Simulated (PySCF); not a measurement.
Solvent effects on NMR parameters

Bonds (- single, = double, # triple, : aromatic): C1=C2, C2-C3, C3-C4, C2-C5, C5=C6, C5-C7, C7-O8, O8-C9. C1 carries H10, H11; C3 carries H12, H13; C4 carries H14, H15, H16; C6 carries H17, H18; C7 carries H19, H20; C9 carries H21, H22, H23. H17 is cis to C2; H11 is cis to C3; H18 is trans to C2; H10 is trans to C3.

GIAO PBE0/pcSseg-1 in PySCF on one PBE0-D3(BJ)/def2-SVP conformer, non-relativistic, equivalent nuclei averaged. Solvents enter as an IEF-PCM continuum (chloroform with ε = 4.7, dichloromethane with ε = 8.9) around the gas-phase geometry. Shifts are referred to TMS computed in the same medium.

In chloroform, δ in ppm: C2 156.8, C5 147.3, C1 118.8, C6 118.0, C7 72.8, C9 58.9, C3 31.9, C4 18.5, H18 5.79, H17 5.75, H11 5.36, H10 5.22, H19/H20 4.09, H21/H22/H23 3.30. Dipole moment 1.44 D.

Question: How does each δ change in the more polar medium?

Answer: 
| atoms | environment | Δδ, dichloromethane |
| --- | --- | --- |
| C2 | fully substituted alkene carbon | +0.2 |
| C5 | fully substituted alkene carbon | +0.3 |
| C1 | terminal =CH2 carbon | +0.4 |
| C6 | terminal =CH2 carbon | +0.1 |
| C7 | allylic sp3 CH2 bonded to O | +0.1 |
| C9 | methyl carbon bonded to O | +0.1 |
| C3 | allylic sp3 CH2 | 0.0 |
| C4 | methyl carbon | +0.1 |
| H18 | hydrogen on a terminal =CH2 carbon | -0.01 |
| H17 | hydrogen on a terminal =CH2 carbon | +0.03 |
| H11 | hydrogen on a terminal =CH2 carbon | +0.04 |
| H10 | hydrogen on a terminal =CH2 carbon | +0.04 |
| H19/H20 | hydrogen on an allylic sp3 CH2 bonded to O | +0.02 |
| H21/H22/H23 | hydrogen on a methyl carbon bonded to O | +0.01 |

Changes are relative to chloroform. The dipole moment becomes 1.51 D in dichloromethane.

Question: Which nuclei move most (in ppm), and what does the model miss?

Answer: C1 (terminal =CH2 carbon, +0.4 ppm) in dichloromethane. A continuum only polarises the solute; specific hydrogen bonds, the anisotropy of aromatic solvents and changes of geometry or conformer are outside it.

Run times: of two timed runs behind this (PBE0/pcSseg-1 NMR shielding; inputs of 23 atoms), the shorter took 67 s of wall time and the longer 72 s, on one thread (processor not recorded).
